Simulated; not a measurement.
Species: Ho II. Configuration: [Kr] 4d10 4f11 5s2 5p5 6s1 5f1 (not the ground configuration). All-electron calculation, scalar-relativistic Kohn-Sham, PBEsol, spin-polarised, spherical densities, point nucleus; open shells are filled with parallel spins first (spin-orbit coupling, left out, can overturn this in heavy ions). Program: a radial shooting solver on a logarithmic mesh with Libxc functionals.

Normalised radial functions P(r) = r R(r), r in bohr:

r,5p up,4f up
0.001226,0.0016,0.0000
0.00145,0.0021,0.0000
0.001701,0.0028,0.0000
0.002013,0.0037,0.0000
0.002381,0.0049,0.0000
0.002794,0.0064,0.0000
0.003305,0.0085,0.0000
0.00391,0.0113,0.0000
0.004625,0.0149,0.0000
0.005428,0.0194,0.0000
0.00642,0.0255,0.0000
0.007595,0.0334,0.0000
0.008913,0.0429,0.0000
0.01054,0.0553,0.0000
0.01247,0.0706,0.0001
0.01464,0.0882,0.0002
0.01731,0.1099,0.0003
0.02048,0.1343,0.0006
0.02403,0.1593,0.0010
0.02843,0.1854,0.0018
0.03363,0.2081,0.0032
0.03947,0.2224,0.0056
0.04669,0.2241,0.0098
0.05523,0.2054,0.0168
0.06481,0.1634,0.0276
0.07667,0.0905,0.0456
0.09069,-0.0092,0.0735
0.1064,-0.1191,0.1130
0.1259,-0.2298,0.1723
0.1489,-0.3066,0.2539
0.1762,-0.3177,0.3604
0.2067,-0.2463,0.4844
0.2446,-0.0853,0.6326
0.2893,0.1323,0.7873
0.3395,0.3349,0.9246
0.4016,0.4686,1.0385
0.4751,0.4594,1.1027
0.5575,0.2986,1.1088
0.6595,0.0023,1.0591
0.7801,-0.3504,0.9629
0.9155,-0.6568,0.8427
1.083,-0.8764,0.7023
1.281,-0.9531,0.5606
1.503,-0.8962,0.4338
1.778,-0.7375,0.3161
2.104,-0.5335,0.2183
2.469,-0.3467,0.1451
2.92,-0.1923,0.0884
3.455,-0.0912,0.0496
4.054,-0.0377,0.0259
4.796,-0.0121,0.0115
5.673,-0.0030,0.0044
6.711,-0.0006,0.0014
7.875,-0.0001,0.0004
9.316,0.0000,0.0001
11.02,0.0000,0.0000
12.93,0.0000,0.0000
15.3,0.0000,0.0000
18.1,0.0000,0.0000
21.24,0.0000,0.0000
25.12,0.0000,0.0000

5p up: eigenvalue -41.807 eV, 3 radial nodes at r = 0.0894, 0.262, 0.660 bohr, <r> = 1.48 bohr, 90 % of the charge inside 2.16 bohr. 4f up: eigenvalue -19.934 eV, 0 radial nodes, <r> = 0.819 bohr, 90 % of the charge inside 1.42 bohr.

Run time: the calculation behind this took 0.49 s of wall time on one thread (processor not recorded).
